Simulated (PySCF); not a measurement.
C₃H₉As, SMILES C[As](C)C (connectivity only; charge and spin as stated), charge +1, multiplicity 2.

Coordinates come from a PBE0-D3(BJ)/def2-SVP optimisation. The multiplicity is an assumed one; no other spin state was optimised.

The numbers are results of PySCF 2.14.0 with TDA-M06-2X/def2-SVPD, not measurements.

Vertical excitations; the highest root listed may be one member of a degenerate set. Gas-phase values at a fixed geometry.

Computed excitation energies, oscillator strengths and character:
| state | energy (eV) | λ (nm) | f | main pairs |
|---|---|---|---|---|
| root 1 | 4.35 | 285 | 0.008 | β HOMO→LUMO (degenerate set) |
| root 2 | 4.35 | 285 | 0.008 | β HOMO−1→LUMO (degenerate set) |
| root 3 | 6.53 | 190 | 0.000 | β HOMO−2→LUMO 98 % |
| root 4 | 6.79 | 182 | 0.013 | β HOMO−4→LUMO (degenerate set) |
| root 5 | 6.80 | 182 | 0.013 | β HOMO−3→LUMO (degenerate set) |
| root 6 | 7.05 | 176 | 0.001 | α HOMO→LUMO 47 %, α HOMO→LUMO+3 43 % |
| root 7 | 7.09 | 175 | 0.059 | α HOMO→LUMO+2, β HOMO−6→LUMO (degenerate set) |
| root 8 | 7.09 | 175 | 0.059 | α HOMO→LUMO+1, β HOMO−5→LUMO (degenerate set) |
| root 9 | 7.31 | 170 | 0.002 | α HOMO→LUMO+1, β HOMO−5→LUMO (degenerate set) |
| root 10 | 7.31 | 170 | 0.002 | α HOMO→LUMO+2, β HOMO−6→LUMO (degenerate set) |
Unrestricted roots are not spin-pure.
